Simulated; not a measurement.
By single points with CAM-B3LYP-D3(BJ)/def2-SVP this is an excited spin state. This state lies 1.12 eV above the relaxed state of multiplicity 1. The geometry has D3h symmetry (within 0.05 Å) and had no frequency check at the DFT level, so a distortion to lower symmetry isn't ruled out.

Cartesian coordinates (Å):
```xyz
22

C     -2.4490    -1.4142    -0.0001
C     -2.4330    -0.0156    -0.0010
C     -1.2336     0.7120    -0.0010
C     -1.2033     2.1146    -0.0020
C     -0.0003     2.8280    -0.0020
C      1.2029     2.1148    -0.0010
C      1.2334     0.7123     0.0000
C      2.4330    -0.0152     0.0011
C      2.4492    -1.4138     0.0021
C      1.2300    -2.0992     0.0021
C      0.0001    -1.4243     0.0010
C     -1.2297    -2.0994     0.0009
N      0.0000     0.0000     0.0000
H     -3.3933    -1.9596    -0.0003
H     -3.3620     0.5566    -0.0019
H     -2.1635     2.6329    -0.0029
H     -0.0004     3.9185    -0.0028
H      2.1630     2.6333    -0.0009
H      3.3619     0.5572     0.0012
H      3.3937    -1.9589     0.0030
H      1.1990    -3.1899     0.0028
H     -1.1984    -3.1901     0.0017
```
Charge 0, spin multiplicity 3.

Task: Give the total energy, highest occupied spin orbital and dipole moment at the level CAM-B3LYP-D3(BJ)/def2-SVP // B3LYP-D3(BJ)/def2-SVP.

Result: 
```json
{
 "total_energy": "-516.7398 Ha",
 "highest_occupied_spin_orbital": "-4.00 eV",
 "dipole_moment": "0.00 D"
}
```
